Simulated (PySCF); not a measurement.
Job file and geometry (Å, from GFN2-xTB) of an NMR shielding run on `InChI=1S/C4H10BrNSi/c1-2-3-4-6-7-5/h4H,2-3,7H2,1H3/b6-4-`, GIAO PBE0/pcSseg-1 NMR shielding, non-relativistic, gas phase in PySCF; density fitting, a coarse starting grid and PySCF grid level 2 are the driver's defaults:

```
$ OMP_NUM_THREADS=1 python probes_run.py task.json out

{"job": {"kind": "nmr", "xc": "PBE0", "basis": "pcSseg-1"}, "charge": 0, "multiplicity": 1}
C     -2.139506     0.590738     0.235166
C     -1.694309    -0.814680    -0.150544
C     -0.192547    -0.867062    -0.438295
C      0.618651    -0.638858     0.792343
N      1.634933     0.077784     0.922409
Si     2.610466     1.081708    -0.048971
Br     4.516626    -0.053600    -0.178383
H     -3.204811     0.605413     0.451705
H     -1.603312     0.935566     1.117253
H     -1.945677     1.288605    -0.576888
H     -2.239678    -1.138777    -1.038993
H     -1.931593    -1.509707     0.658069
H      0.068912    -1.864593    -0.807279
H      0.077802    -0.139259    -1.206303
H      0.278420    -1.184643     1.675735
H      2.853343     2.259048     0.761906
H      2.285281     1.384346    -1.439328
```

Problem. Write the output of this run.

Solution. 
```
coarse grid: 64304 points
cycle   1  E = -3075.8293624015  dE = -5.376e-01  |g| = 8.227e-01  |ddm| = 3.687e+00
cycle   2  E = -3075.7768263633  dE =  5.254e-02  |g| = 7.700e-01  |ddm| = 1.130e+00
cycle   3  E = -3075.8745553098  dE = -9.773e-02  |g| = 3.260e-01  |ddm| = 8.905e-01
cycle   4  E = -3075.8955518441  dE = -2.100e-02  |g| = 7.188e-02  |ddm| = 2.729e-01
cycle   5  E = -3075.8967369754  dE = -1.185e-03  |g| = 1.691e-02  |ddm| = 7.573e-02
cycle   6  E = -3075.8968002551  dE = -6.328e-05  |g| = 2.548e-03  |ddm| = 1.484e-02
cycle   7  E = -3075.8968012757  dE = -1.021e-06  |g| = 8.496e-04  |ddm| = 2.930e-03
final grid: 134544 points
cycle   8  E = -3075.8967419860  dE =  7.760e-09  |g| = 9.662e-04  |ddm| = 2.274e-03
cycle   9  E = -3075.8967418450  dE =  1.410e-07  |g| = 1.245e-03  |ddm| = 2.166e-03
cycle  10  E = -3075.8967422047  dE = -3.597e-07  |g| = 2.131e-04  |ddm| = 1.304e-03
cycle  11  E = -3075.8967422143  dE = -9.577e-09  |g| = 2.105e-05  |ddm| = 1.557e-04
cycle  12  E = -3075.8967422144  dE = -1.114e-10  |g| = 4.639e-06  |ddm| = 2.459e-05
converged SCF energy = -3075.8967422144

GIAO shielding tensors (ppm)
atom      isotropic    diamagn.    paramagn.     s11        s22        s33       span
  0 C      170.859     248.443     -77.584    158.682    168.117    185.778     27.096
  1 C      164.495     248.553     -84.058    160.443    163.415    169.627      9.183
  2 C      140.458     252.677    -112.219    122.716    140.633    158.026     35.310
  3 C       -1.242     252.923    -254.165    -99.026    -18.037    113.337    212.362
  4 N     -109.759     328.427    -438.186   -433.248   -141.633    245.604    678.852
  5 Si     384.413     878.204    -493.791    353.896    381.076    418.268     64.372
  6 Br    2685.463    3123.901    -438.438   2368.950   2810.050   2877.388    508.438
  7 H       30.476      28.272       2.204     25.763     27.668     37.996     12.233
  8 H       30.802      31.250      -0.449     26.608     30.115     35.683      9.076
  9 H       30.987      30.974       0.014     27.106     29.112     36.745      9.638
 10 H       30.048      30.185      -0.138     25.377     28.358     36.408     11.031
 11 H       29.838      30.931      -1.093     25.564     28.364     35.585     10.021
 12 H       29.192      31.261      -2.068     24.735     28.821     34.021      9.286
 13 H       29.708      34.192      -4.485     25.961     29.962     33.200      7.239
 14 H       23.124      30.572      -7.448     20.805     22.056     26.511      5.705
 15 H       25.916      28.306      -2.391     22.078     23.965     31.705      9.627
 16 H       25.498      29.230      -3.732     21.224     24.436     30.835      9.611
```

Relativistic effects, spin–orbit coupling among them, are left out; they matter for Br and for the light atoms bonded to it.

Size and cost of the density-fitted run: 200 basis functions, 63 s wall time on 1 thread of an Arm Neoverse N1, shared host; peak memory 0.85 GiB.
